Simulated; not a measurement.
Two isomers of C2H6AlClO: A = `C[CH2][Al]([OH])[Cl]`, B = `[AlH2][O]CCCl`.

Gas-phase electronic energies from the program, PBE0-D4/def2-TZVP geometries. CCSD(T)/CBS adds triple-zeta CCSD(T) − MP2 to the extrapolated MP2 energy (def2 sets, frozen cores). Functionals use def2-TZVPP. One conformer a species, not always the lowest.

Q: Which isomer does CCSD(T)/CBS put lower? Give the gap. (An estimate is asked.)

A: The calculation gave: A, by 74.4 kcal/mol.

Q: Give E(B) − E(A) in kcal/mol with PBE-D4, LDA (SPW92), MP2/def2-TZVPP, CCSD/def2-TZVPP, CCSD(T)/def2-SVP, HF/def2-TZVPP, BLYP-D4. (Best estimate.)

A: The calculation gave: PBE-D4 72.0, LDA (SPW92) 70.6, MP2/def2-TZVPP 76.2, CCSD/def2-TZVPP 73.4, CCSD(T)/def2-SVP 69.4, HF/def2-TZVPP 70.7, BLYP-D4 70.5. None reverses the order clearly.

Q: Does the order hold for the free energy at 298.15 K (harmonic terms from PBE0-D4)? (Estimate.)

A: the program gave: Yes: G(B) − G(A) = +72.1 kcal/mol, for one conformer each. Modes under 60 cm⁻¹, often nearly free rotors, make the harmonic entropy too high.

Largest T1 diagnostic: 0.011.

From BLYP to BHLYP (50 % exact exchange), in def2-TZVPP and without D4, E(B) − E(A) moves by +1.9 kcal/mol. At CCSD(T), def2-SVP lies −5.0 kcal/mol from the extrapolated value and def2-TZVPP −1.2 kcal/mol.

Wall-clock times of runs on species here (11 atoms): BLYP-D4/def2-TZVPP single point (2 runs), 2.1 to 2.5 s each; PBE0-D4/def2-TZVPP single point (2 runs), 3 to 4.4 s each; PBE0-D4/def2-TZVP relaxation (2 runs), 54 to 62 s each; CCSD(T)/def2-TZVPP single point (2 runs), 2.5 to 3.2 min each. They ran on 4 threads of Arm Neoverse V1 or Arm Neoverse V2. The hosts were shared with other jobs. The program was a development build.
